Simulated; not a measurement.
All-electron atom: Bk32+ in [Kr] 4d10 4f14 5s2 5p3 (the NIST ground configuration). Calculated with a radial shooting solver on a logarithmic mesh with Libxc functionals: non-relativistic Kohn-Sham, LB94 model potential, spin-polarised, spherical densities, point nucleus; open shells are filled with parallel spins first (spin-orbit coupling, left out, can overturn this in heavy ions); relativity is left out, which matters for an element this heavy.

X-ray form factor f0, the Fourier transform of the density (f0(0) = 65):

| sin(theta)/lambda (1/angstrom) | f0 (electrons) |
|---|---|
| 0.05 | 64.881 |
| 0.1 | 64.526 |
| 0.15 | 63.943 |
| 0.2 | 63.143 |
| 0.25 | 62.144 |
| 0.3 | 60.963 |
| 0.4 | 58.147 |
| 0.5 | 54.886 |
| 0.6 | 51.371 |
| 0.8 | 44.221 |
| 1 | 37.614 |
| 1.25 | 30.648 |
| 1.5 | 25.149 |
| 2 | 17.901 |

Time and hardware: the run behind this needed 0.26 s of wall time on one thread (processor not recorded).
